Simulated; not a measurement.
# Molecular dynamics of BCl₂H₃O₂

The input (input.yaml):

```yaml
crystal:
  periodic: [false, false, false]
  atoms:
    - { symbol: B, position_ang: [-0.009991, 0.303765, -0.054254] }
    - { symbol: Cl, position_ang: [-0.073885, -0.293629, 2.158437] }
    - { symbol: O, position_ang: [1.226519, 0.056593, -0.517483] }
    - { symbol: H, position_ang: [1.322117, -0.809359, -0.924383] }
    - { symbol: Cl, position_ang: [-1.484453, -0.367895, -0.810559] }
    - { symbol: O, position_ang: [-0.165401, 1.681624, 0.487101] }
    - { symbol: H, position_ang: [-1.05278, 2.019762, 0.296892] }
    - { symbol: H, position_ang: [-0.155928, 1.172938, 1.552249] }
basis:
  gaussian: { orbitals: def2-SVP }
hamiltonian:
  xc: pbe0
  dispersion: d4
md:
  timestep: 0.5
  n_steps: 200
  ensemble: nve
  temperature: 100.0
  initial_velocities: maxwell_boltzmann
  seed: 10788
```

Command:

```bash
$ dft run input.yaml --threads 2 --pin off --max-ram 3072MiB --backend cpu --events-out ev --progress --plain --runs-dir out
```

It starts at the highest image of a converged band, a first-order saddle point between two minima.

Output, in part (step lines, the closing report, with atoms numbered from 0):

```
md step     0: t =     0.00 fs  T =   100.0 K  F+E_penalty+E_count = -29843.22061700 eV  E_kin = 0.077556 eV  conserved = -29843.14306100 eV  (27 SCF iters)
md step     1: t =     0.50 fs  T =    96.8 K  F+E_penalty+E_count = -29843.21803135 eV  E_kin = 0.075037 eV  conserved = -29843.14299433 eV  (32 SCF iters)
md step     2: t =     1.00 fs  T =    88.4 K  F+E_penalty+E_count = -29843.21134875 eV  E_kin = 0.068570 eV  conserved = -29843.14277898 eV  (32 SCF iters)
md step     3: t =     1.50 fs  T =    79.2 K  F+E_penalty+E_count = -29843.20393113 eV  E_kin = 0.061403 eV  conserved = -29843.14252785 eV  (25 SCF iters)
md step     4: t =     2.00 fs  T =    73.8 K  F+E_penalty+E_count = -29843.19962132 eV  E_kin = 0.057222 eV  conserved = -29843.14239974 eV  (24 SCF iters)
md step     5: t =     2.50 fs  T =    74.6 K  F+E_penalty+E_count = -29843.20036197 eV  E_kin = 0.057880 eV  conserved = -29843.14248154 eV  (24 SCF iters)
md step     6: t =     3.00 fs  T =    80.2 K  F+E_penalty+E_count = -29843.20491582 eV  E_kin = 0.062202 eV  conserved = -29843.14271393 eV  (24 SCF iters)
md step     7: t =     3.50 fs  T =    86.1 K  F+E_penalty+E_count = -29843.20973741 eV  E_kin = 0.066794 eV  conserved = -29843.14294315 eV  (32 SCF iters)
[... lines left out ...]
Total energy: -29843.85644960 eV, -1096.7414956305 hartree
Atom 0 at    -0.029029     0.796541    -0.785489 Å, force     0.324271    -0.606747     1.260451 eV/Å
Atom 1 at    -0.090144    -0.765717     2.976752 Å, force    -0.162992    -0.027140    -0.043401 eV/Å
Atom 2 at     1.214423     0.251071    -0.652360 Å, force    -0.559727     0.343463    -0.535910 eV/Å
Atom 3 at     1.216523    -0.688537    -0.858873 Å, force    -0.008701    -0.013982     0.128044 eV/Å
Atom 4 at    -1.469032    -0.294122    -0.877552 Å, force     0.256385     0.197213    -0.379951 eV/Å
Atom 5 at    -0.209211     2.115777    -0.575774 Å, force    -1.275456     0.220533    -0.853432 eV/Å
Atom 6 at    -1.151051     2.350822    -0.772604 Å, force     1.262440    -0.173805     0.452188 eV/Å
Atom 7 at     1.168939    -0.533010     2.985920 Å, force     0.163780     0.060464    -0.027988 eV/Å
Dipole moment:     0.093302    -0.077568    -0.131820 e Å
```

The steps, from the saved trajectory:

```json
{"time (fs)": "0.0", "T (K)": "100", "potential energy less start (eV)": "0.000", "conserved less start (meV/atom)": "0.00"}
{"time (fs)": "3.0", "T (K)": "80", "potential energy less start (eV)": "0.016", "conserved less start (meV/atom)": "0.04"}
{"time (fs)": "6.0", "T (K)": "55", "potential energy less start (eV)": "0.035", "conserved less start (meV/atom)": "0.07"}
{"time (fs)": "9.0", "T (K)": "66", "potential energy less start (eV)": "0.027", "conserved less start (meV/atom)": "0.01"}
{"time (fs)": "12.0", "T (K)": "57", "potential energy less start (eV)": "0.034", "conserved less start (meV/atom)": "0.03"}
{"time (fs)": "15.0", "T (K)": "53", "potential energy less start (eV)": "0.037", "conserved less start (meV/atom)": "0.08"}
{"time (fs)": "18.0", "T (K)": "114", "potential energy less start (eV)": "-0.011", "conserved less start (meV/atom)": "0.02"}
{"time (fs)": "21.0", "T (K)": "207", "potential energy less start (eV)": "-0.083", "conserved less start (meV/atom)": "0.01"}
{"time (fs)": "24.0", "T (K)": "316", "potential energy less start (eV)": "-0.167", "conserved less start (meV/atom)": "0.08"}
{"time (fs)": "27.0", "T (K)": "477", "potential energy less start (eV)": "-0.292", "conserved less start (meV/atom)": "0.04"}
{"time (fs)": "30.0", "T (K)": "644", "potential energy less start (eV)": "-0.422", "conserved less start (meV/atom)": "-0.01"}
{"time (fs)": "33.0", "T (K)": "748", "potential energy less start (eV)": "-0.502", "conserved less start (meV/atom)": "0.04"}
{"time (fs)": "36.0", "T (K)": "822", "potential energy less start (eV)": "-0.559", "conserved less start (meV/atom)": "0.07"}
{"time (fs)": "39.0", "T (K)": "885", "potential energy less start (eV)": "-0.609", "conserved less start (meV/atom)": "0.01"}
{"time (fs)": "42.0", "T (K)": "898", "potential energy less start (eV)": "-0.619", "conserved less start (meV/atom)": "0.02"}
{"time (fs)": "45.0", "T (K)": "885", "potential energy less start (eV)": "-0.608", "conserved less start (meV/atom)": "0.08"}
{"time (fs)": "48.0", "T (K)": "908", "potential energy less start (eV)": "-0.626", "conserved less start (meV/atom)": "0.05"}
{"time (fs)": "51.0", "T (K)": "960", "potential energy less start (eV)": "-0.667", "conserved less start (meV/atom)": "0.00"}
{"time (fs)": "54.0", "T (K)": "989", "potential energy less start (eV)": "-0.689", "conserved less start (meV/atom)": "0.06"}
{"time (fs)": "57.0", "T (K)": "1032", "potential energy less start (eV)": "-0.722", "conserved less start (meV/atom)": "0.07"}
{"time (fs)": "60.0", "T (K)": "1085", "potential energy less start (eV)": "-0.764", "conserved less start (meV/atom)": "-0.01"}
{"time (fs)": "63.0", "T (K)": "1088", "potential energy less start (eV)": "-0.766", "conserved less start (meV/atom)": "0.01"}
{"time (fs)": "66.0", "T (K)": "1039", "potential energy less start (eV)": "-0.728", "conserved less start (meV/atom)": "0.08"}
{"time (fs)": "69.0", "T (K)": "1012", "potential energy less start (eV)": "-0.707", "conserved less start (meV/atom)": "0.03"}
{"time (fs)": "72.0", "T (K)": "992", "potential energy less start (eV)": "-0.692", "conserved less start (meV/atom)": "0.00"}
{"time (fs)": "75.0", "T (K)": "957", "potential energy less start (eV)": "-0.664", "conserved less start (meV/atom)": "0.07"}
{"time (fs)": "78.0", "T (K)": "955", "potential energy less start (eV)": "-0.663", "conserved less start (meV/atom)": "0.07"}
{"time (fs)": "81.0", "T (K)": "984", "potential energy less start (eV)": "-0.685", "conserved less start (meV/atom)": "0.01"}
{"time (fs)": "84.0", "T (K)": "1013", "potential energy less start (eV)": "-0.708", "conserved less start (meV/atom)": "0.03"}
{"time (fs)": "87.0", "T (K)": "1036", "potential energy less start (eV)": "-0.725", "conserved less start (meV/atom)": "0.08"}
{"time (fs)": "90.0", "T (K)": "1057", "potential energy less start (eV)": "-0.742", "conserved less start (meV/atom)": "0.03"}
{"time (fs)": "93.0", "T (K)": "1038", "potential energy less start (eV)": "-0.727", "conserved less start (meV/atom)": "0.00"}
{"time (fs)": "96.0", "T (K)": "978", "potential energy less start (eV)": "-0.680", "conserved less start (meV/atom)": "0.06"}
{"time (fs)": "99.0", "T (K)": "935", "potential energy less start (eV)": "-0.647", "conserved less start (meV/atom)": "0.07"}
```

The run went to its last step. The conserved energy stayed within 0.091 meV per atom of its start (net change 0.075 meV per atom), so the integration is sound. The system heated up, since it started high on the potential surface and ran downhill. A run of 0.1 ps of so small a system gives no equilibrium averages. The orbitals stay closed-shell, which can raise the energy where a bond breaks towards radicals; this wasn't checked here.

The step under study would form B1–O6, Cl2–H8 and break B1–Cl2, O6–H8. These pairs go: B1–O6 1.49 → 1.35 Å, Cl2–H8 1.59 → 1.28 Å, B1–Cl2 2.29 → 4.07 Å, O6–H8 1.18 → 4.65 Å. In the last frame they stand as after the step (other bonds may differ from the relaxed reactants and products). It ends as BClH2O2 + ClH. Pairs count as bonded within 1.25 times the sum of covalent radii (0.12 Å more for H–H).

Last frame:

```xyz
8
Properties=species:S:1:pos:R:3
B -0.029 0.796 -0.785
Cl -0.090 -0.766 2.977
O 1.214 0.251 -0.652
H 1.216 -0.689 -0.859
Cl -1.469 -0.294 -0.878
O -0.209 2.116 -0.576
H -1.151 2.351 -0.773
H 1.169 -0.533 2.986
```

Time of the run: 12 min on 2 threads of Arm Neoverse N1, on a shared host, peak memory 0.19 GiB.
